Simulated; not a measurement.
Gas-phase electronic energies from the program, PBE0-D4/def2-TZVP geometries. CCSD(T)/CBS is the MP2 limit (def2-TZVPP, def2-QZVPP) plus CCSD(T) − MP2 in def2-TZVPP, frozen cores. This one scheme is used for every species. Functionals use def2-TZVPP. For Se outer-core shells are correlated without core-valence functions, which leaves a few kJ/mol of doubt a bond. Scalar relativity is left out up to krypton. One conformer a species, not always the lowest.

`NC[Se][SiH3]` + H–F → `FC[Se][SiH3]` + NH₃  (substitution at a C–N bond)

`NC[Se][SiH3]`:

Cartesian coordinates in Å:
```
N -1.091 -0.830 -0.018
C -0.931 0.218 -0.990
Se 0.984 0.555 -1.310
Si 1.530 0.382 0.894
H -0.803 -1.727 -0.389
H -2.049 -0.900 0.301
H -1.353 0.024 -1.983
H -1.365 1.138 -0.600
H 0.586 1.175 1.722
H 1.602 -1.013 1.391
H 2.890 0.978 0.981
```

H–F:

Z-matrix (Å, degrees):
```
F
H 1 0.920
```

`FC[Se][SiH3]`:

Cartesian coordinates in Å:
```
F -1.780 0.720 0.995
C -0.450 0.809 1.304
Se 0.647 1.277 -0.241
Si 0.507 -0.745 -1.281
H -0.120 -0.148 1.709
H -0.305 1.610 2.030
H 1.562 -0.743 -2.323
H 0.758 -1.817 -0.282
H -0.818 -0.965 -1.911
```

NH₃:

```xyz
4

N     0.013   -0.239    0.149
H     0.705    0.434    0.456
H     0.175   -0.403   -0.837
H    -0.892    0.207    0.231
```

CCSD(T)/CBS gives +23.7 kJ/mol.

**Question.** Another level gave +4.0 kJ/mol. Which?
A. r2SCAN-D4/def2-TZVPP
B. PBE-D4/def2-TZVPP
C. HF/def2-TZVPP
D. CCSD/def2-TZVPP

**Answer.** C. HF/def2-TZVPP 4.0, PBE-D4 14.7, CCSD/def2-TZVPP 20.7, r2SCAN-D4 10.6 kJ/mol.

Largest T1 diagnostic among the species: 0.011.

In def2-TZVPP, CCSD(T) changes the Hartree–Fock value by +18.4 kJ/mol (the triples alone add +1.7 kJ/mol) and MP2 changes it by +27.0 kJ/mol. The D4 term adds +8.9 kJ/mol with B3LYP and +4.7 kJ/mol with PBE0; it sums over pairs of atoms, weighted by their polarisabilities, and B3LYP, whose exchange is more repulsive, gets the larger term. From PBE to PBE0 (25 % exact exchange), in def2-TZVPP and without D4, ΔE moves by +5.7 kJ/mol.

B3LYP here is the variant with VWN-RPA as its local correlation; programs differ in this.

CCSD(T)/CBS has its own doubt, a few kJ/mol and more with outer-core shells, so smaller differences from it don't rank the levels.

Wall-clock times of runs on species here (2 to 11 atoms): PBE0-D4/def2-TZVPP single point (4 runs), 0.15 to 3.6 s each on 2 to 4 threads; PBE-D4/def2-TZVPP single point (4 runs), 0.2 to 2.8 s each on 2 to 4 threads; CCSD(T)/def2-QZVPP single point (2 runs), 0.75 to 10 s each on 2 threads; PBE0-D4/def2-TZVP vibrational analysis (3 runs), 1.2 s to 2.8 min each on 2 to 4 threads; MP2/def2-QZVPP single point (2 runs), 15 to 27 s each on 4 threads; CCSD(T)/def2-TZVPP single point (4 runs), 0.25 s to 3.2 min each on 2 to 4 threads. They ran on various AMD EPYC and Arm Neoverse processors (where recorded). Some hosts were shared, and the program was a development build.
